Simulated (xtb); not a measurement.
Level of theory: GFN2-xTB (xtb).

```
xtb start.xyz --ohess tight --gfn 2 --chrg 0 --uhf 0 --iterations 400

# start.xyz
9

C     -1.123488    -0.203356    -0.048453
N      0.122335    -0.908522    -0.284336
C      1.241632    -0.320676    -0.116179
O      1.397833     0.951815     0.277746
H     -1.961525    -0.878597    -0.247522
H     -1.207429     0.124574     0.992779
H     -1.230001     0.656777    -0.717462
H      2.212606    -0.810463    -0.281412
H      0.548036     1.388448     0.424838
```

Output:

```
[...]
        13                         -0.2192318              -5.9656 (LUMO)
        14                          0.0641480               1.7456
        15                          0.0728956               1.9836
        16                          0.1582528               4.3063
        17                          0.1795971               4.8871
       ...                                ...                  ...
        21                          0.6158822              16.7590
      -------------------------------------------------------------
                  HL-Gap            0.1619243 Eh            4.4062 eV
             Fermi-level           -0.3001939 Eh           -8.1687 eV


         :::::::::::::::::::::::::::::::::::::::::::::::::::::
         ::                     SUMMARY                     ::
         :::::::::::::::::::::::::::::::::::::::::::::::::::::
         :: total energy             -13.797587793253 Eh    ::
         :: gradient norm              0.000155219370 Eh/a0 ::
         :: HOMO-LUMO gap              4.406184830239 eV    ::
         ::.................................................::
         :: SCC energy               -13.952909537235 Eh    ::
         :: -> isotropic ES            0.028911052154 Eh    ::
         :: -> anisotropic ES          0.004941091015 Eh    ::
         :: -> anisotropic XC          0.008650541749 Eh    ::
         :: -> dispersion             -0.003525427882 Eh    ::
         :: repulsion energy           0.155321743982 Eh    ::
         :: add. restraining           0.000000000000 Eh    ::
         :: total charge              -0.000000000000 e     ::
         :::::::::::::::::::::::::::::::::::::::::::::::::::::

           -------------------------------------------------
          |                Numerical Hessian                |
           -------------------------------------------------
step length          :   0.00500
SCC accuracy         :   0.30000
Hessian scale factor :   1.00000
frozen atoms in %    :   0.00000    0
RMS gradient         :   0.00016
estimated CPU  time      0.00 min
estimated wall time      0.00 min

writing file <hessian>.

 projected vibrational frequencies (cm⁻¹)
eigval :       -0.00    -0.00    -0.00     0.00     0.00     0.00
eigval :       23.85   259.86   409.93   566.93   662.27   889.12
eigval :      996.72  1083.72  1086.20  1142.55  1187.18  1312.43
eigval :     1387.53  1474.23  1497.14  1749.13  2923.10  2929.24
eigval :     3028.30  3060.76  3478.92
           -------------------------------------------------
          |                Property Printout                |
           -------------------------------------------------

    * Orbital Energies and Occupations

         #    Occupation            Energy/Eh            Energy/eV
      -------------------------------------------------------------
         1        2.0000           -0.7289454             -19.8356
         2        2.0000           -0.6599420             -17.9579
         3        2.0000           -0.6406681             -17.4335
         4        2.0000           -0.6074077             -16.5284
         5        2.0000           -0.5603401             -15.2476
         6        2.0000           -0.5464040             -14.8684
         7        2.0000           -0.5461649             -14.8619
         8        2.0000           -0.5030848             -13.6896
         9        2.0000           -0.4984604             -13.5638
        10        2.0000           -0.4705457             -12.8042
        11        2.0000           -0.4192234             -11.4076
        12        2.0000           -0.3811561             -10.3718 (HOMO)
        13                         -0.2192317              -5.9656 (LUMO)
        14                          0.0641480               1.7456
        15                          0.0728956               1.9836
        16                          0.1582528               4.3063
        17                          0.1795971               4.8871
        18                          0.1997361               5.4351
        19                          0.2319281               6.3111
        20                          0.2777193               7.5571
        21                          0.6158822              16.7590
      -------------------------------------------------------------
                  HL-Gap            0.1619244 Eh            4.4062 eV
             Fermi-level           -0.3001939 Eh           -8.1687 eV

     #   Z          covCN         q      C6AA      α(0)
     1   6 C        3.711    -0.019    21.043     6.556
     2   7 N        1.818    -0.279    28.076     7.851
     3   6 C        2.720     0.203    23.686     7.967
     4   8 O        1.659    -0.381    20.479     6.109
     5   1 H        0.925     0.054     2.268     2.355
     6   1 H        0.924     0.027     2.625     2.534
     7   1 H        0.924     0.027     2.625     2.534
     8   1 H        0.925     0.058     2.227     2.334
     9   1 H        0.805     0.309     0.695     1.309

 Mol. C6AA /au·bohr⁶  :        690.869515
 Mol. C8AA /au·bohr⁸  :      14487.520715
 Mol. α(0) /au        :         39.547661

Wiberg/Mayer (AO) data.
largest (>0.10) Wiberg bond orders for each atom

 ---------------------------------------------------------------------------
     #   Z sym  total        # sym  WBO       # sym  WBO       # sym  WBO
 ---------------------------------------------------------------------------
     1   6 C    3.988 --     2 N    1.022     5 H    0.983     6 H    0.971
                             7 H    0.971
     2   7 N    3.060 --     3 C    1.839     1 C    1.022     4 O    0.176
     3   6 C    3.939 --     2 N    1.839     4 O    1.106     8 H    0.946
     4   8 O    2.180 --     3 C    1.106     9 H    0.876     2 N    0.176
     5   1 H    0.997 --     1 C    0.983
     6   1 H    0.999 --     1 C    0.971
     7   1 H    0.999 --     1 C    0.971
     8   1 H    0.997 --     3 C    0.946
     9   1 H    0.905 --     4 O    0.876
 ---------------------------------------------------------------------------

Topologies differ in total number of bonds
Writing topology from bond orders to xtbtopo.mol

molecular dipole:
                 x           y           z       tot (Debye)
 q only:       -0.338       0.355       0.115
   full:       -0.453       0.743       0.237       2.292
molecular quadrupole (traceless):
                xx          xy          yy          xz          yz          zz
 q only:        0.062      -1.818       0.284      -0.572       0.246      -0.346
  q+dip:        0.410      -2.436      -0.766      -0.758      -0.347       0.355
   full:        0.166      -2.690      -0.886      -0.828      -0.510       0.720

           -------------------------------------------------
          |                Geometry Summary                 |
           -------------------------------------------------

      molecular mass/u    :       59.0672837
   center of mass at/Å    :        0.4123966      -0.0447694      -0.0193751
  moments of inertia/u·Å² :        0.2585772E+02   0.8076295E+02   0.1034257E+03
rotational constants/cm⁻¹ :        0.6519381E+00   0.2087298E+00   0.1629927E+00

 * 7 selected distances

     #   Z          #   Z                                           value/Å
     2   7 N        3   6 C                                       1.2511748
     3   6 C        4   8 O                                       1.3456695 (max)
     1   6 C        5   1 H                                       1.0882473
     1   6 C        6   1 H                                       1.0954093
     1   6 C        7   1 H                                       1.0954093
     3   6 C        8   1 H                                       1.0824515
     4   8 O        9   1 H                                       0.9677032 (min)
Molecule has the following symmetry elements: (sigma)
It seems to be the Cs point group

 * 4 distinct bonds (by element types)

   Z      Z             #   av. dist./Å        max./Å        min./Å
   1 H    6 C           4     1.0903793     1.0954093     1.0824515
   6 C    7 N           1     1.2511748     1.2511748     1.2511748
   1 H    8 O           1     0.9677032     0.9677032     0.9677032
   6 C    8 O           1     1.3456695     1.3456695     1.3456695

           -------------------------------------------------
          |               Frequency Printout                |
           -------------------------------------------------
 projected vibrational frequencies (cm⁻¹)
eigval :       -0.00    -0.00    -0.00     0.00     0.00     0.00
eigval :       23.85   259.86   409.93   566.93   662.27   889.12
eigval :      996.72  1083.72  1086.20  1142.55  1187.18  1312.43
eigval :     1387.53  1474.23  1497.14  1749.13  2923.10  2929.24
eigval :     3028.30  3060.76  3478.92
 reduced masses (amu)
   1:  9.73   2: 12.50   3: 12.94   4: 12.20   5: 11.74   6: 11.91   7:  1.97   8: 10.83
   9:  5.50  10:  7.19  11:  9.56  12:  3.77  13: 11.33  14:  4.04  15:  8.44  16:  7.35
  17:  5.92  18:  3.20  19:  2.53  20:  1.67  21:  1.52  22: 12.62  23:  1.95  24:  1.51
  25:  1.64  26:  1.79  27:  1.85
 IR intensities (km·mol⁻¹)
   1:  6.79   2:  1.04   3:  0.81   4:  0.70   5:  1.02   6:  0.49   7:  0.07   8:  0.97
   9: 19.72  10:168.41  11: 35.10  12:  1.90  13: 12.15  14:  2.09  15:226.00  16: 60.94
  17:  7.34  18: 50.61  19: 14.87  20:  0.28  21:  5.59  22:330.87  23: 47.18  24: 40.60
  25: 17.76  26: 20.67  27: 14.67
 Raman intensities (Ä⁴*amu⁻¹)
   1:  0.00   2:  0.00   3:  0.00   4:  0.00   5:  0.00   6:  0.00   7:  0.00   8:  0.00
   9:  0.00  10:  0.00  11:  0.00  12:  0.00  13:  0.00  14:  0.00  15:  0.00  16:  0.00
  17:  0.00  18:  0.00  19:  0.00  20:  0.00  21:  0.00  22:  0.00  23:  0.00  24:  0.00
  25:  0.00  26:  0.00  27:  0.00
 output can be read by thermo (or use thermo option).
 writing <g98.out> molden fake output.
 recommended (thermochemical) frequency scaling factor: 1.0
           -------------------------------------------------
          |             Thermodynamic Functions             |
           -------------------------------------------------

cs  symmetry found (for desy threshold:  0.10E+00) used in thermo

          ...................................................
          :                      SETUP                      :
          :.................................................:
          :  # frequencies                          21      :
          :  # imaginary freq.                       0      :
          :  linear?                             false      :
          :  only rotor calc.                    false      :
          :  symmetry                               cs      :
          :  rotational number                       1      :
          :  scaling factor                  1.0000000      :
          :  rotor cutoff                   50.0000000 cm⁻¹ :
          :  imag. cutoff                  -20.0000000 cm⁻¹ :
          :.................................................:

    mode    ω/cm⁻¹     T·S(HO)/kcal·mol⁻¹    T·S(FR)/kcal·mol⁻¹   T·S(vib)
   ------------------------------------------------------------------------
       1     23.85    -1.87384 (  4.92%)    -1.27290 ( 95.08%)    -1.30246
       2    259.86    -0.49574 ( 99.86%)    -0.56804 (  0.14%)    -0.49584
   ------------------------------------------------------------------------

   temp. (K)  partition function   enthalpy   heat capacity  entropy
                                   cal/mol     cal/K/mol   cal/K/mol   J/K/mol
 298.15  VIB   17.4                 1372.554      8.625      8.366
         ROT  0.355E+05              888.752      2.981     23.802
         INT  0.618E+06             2261.306     11.606     32.168
         TR   0.439E+27             1481.254      4.968     38.131
         TOT                        3742.5602    16.5739    70.2997   294.1340

       T/K    H(0)-H(T)+PV         H(T)/Eh          T*S/Eh         G(T)/Eh
   ------------------------------------------------------------------------
    298.15    0.596415E-02    0.769270E-01    0.334017E-01    0.435253E-01
   ------------------------------------------------------------------------

         :::::::::::::::::::::::::::::::::::::::::::::::::::::
         ::                  THERMODYNAMIC                  ::
         :::::::::::::::::::::::::::::::::::::::::::::::::::::
         :: total free energy         -13.754062477315 Eh   ::
         ::.................................................::
         :: total energy              -13.797587793253 Eh   ::
         :: zero point energy           0.070962832820 Eh   ::
         :: G(RRHO) w/o ZPVE           -0.027437516882 Eh   ::
         :: G(RRHO) contrib.            0.043525315939 Eh   ::
         :::::::::::::::::::::::::::::::::::::::::::::::::::::

optimized geometry written to: xtbopt.xyz

           -------------------------------------------------
          | TOTAL ENERGY              -13.797587793253 Eh   |
          | TOTAL ENTHALPY            -13.720660811187 Eh   |
          | TOTAL FREE ENERGY         -13.754062477315 Eh   |
          | GRADIENT NORM               0.000155171953 Eh/α |
          | HOMO-LUMO GAP               4.406186799258 eV   |
           -------------------------------------------------

------------------------------------------------------------------------
```

Cost: roughly 0.19 core-seconds.
